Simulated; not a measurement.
Reaction (substitution at a C–F bond): `FCO[SiH3]` + `C=N` → `C=NCO[SiH3]` + H–F

Isolated molecules relaxed with PBE0-D4/def2-TZVP; ΔE leaves out vibrations. CCSD(T)/CBS adds triple-zeta CCSD(T) − MP2 to the extrapolated MP2 energy (def2 sets, frozen cores). This one scheme is used for every species. Functionals use def2-TZVPP. B3LYP here is the variant with VWN-RPA as its local correlation; programs differ in this. One conformer a species, not always the lowest.

| level | ΔE (kJ/mol) | difference from CCSD(T)/CBS |
| --- | --- | --- |
| PBE-D4 | -21.1 | 4.4 |
| r2SCAN-D4 | -17.4 | 8.1 |
| PBE0-D4 | -22.5 | 3.0 |
| B3LYP-D4 | -16.7 | 8.8 |
| ωB97X-V | -13.3 | 12.2 |
| r2SCAN | -15.7 | 9.8 |
| B3LYP | -8.6 | 16.9 |
| HF/def2-TZVPP | 0.6 | 26.1 |
| SCS-MP2/def2-TZVPP | -21.1 | 4.4 |
| CCSD/def2-TZVPP | -18.3 | 7.2 |
| CCSD(T)/def2-TZVPP | -20.9 | 4.6 |
| HF/def2-QZVPP | 0.3 | 25.8 |
| MP2/def2-QZVPP | -32.7 | -7.2 |
| HF/CBS(def2) | 0.2 | 25.7 |
| MP2/CBS(def2) | -34.5 | -9.0 |
| CCSD/CBS(def2) | -22.8 | 2.7 |
| CCSD(T)/CBS | -25.5 | 0 |

Largest T1 diagnostic among the species: 0.012.

The D4 term adds −8.0 kJ/mol with B3LYP and −4.6 kJ/mol with PBE0; it sums over pairs of atoms, weighted by their polarisabilities, and B3LYP, whose exchange is more repulsive, gets the larger term. In def2-TZVPP, CCSD(T) changes the Hartree–Fock value by −21.6 kJ/mol (the triples alone add −2.7 kJ/mol) and MP2 changes it by −30.6 kJ/mol.

CCSD(T)/CBS has its own doubt, a few kJ/mol and more with outer-core shells, so smaller differences from it don't rank the levels.

Wall times of runs on species here (2 to 12 atoms): PBE0-D4/def2-TZVPP single point (4 runs), 0.15 to 3.3 s each on 2 to 4 threads; r2SCAN-D4/def2-TZVPP single point (4 runs), 0.5 to 6 s each on 2 to 4 threads; CCSD(T)/def2-QZVPP single point (2 runs), 0.75 to 21 s each on 2 threads; CCSD(T)/def2-TZVPP single point (4 runs), 0.25 s to 2.4 min each on 2 to 4 threads. They ran on Arm Neoverse V1 or Arm Neoverse V2 (where recorded). Some hosts were shared, and the program was a development build.
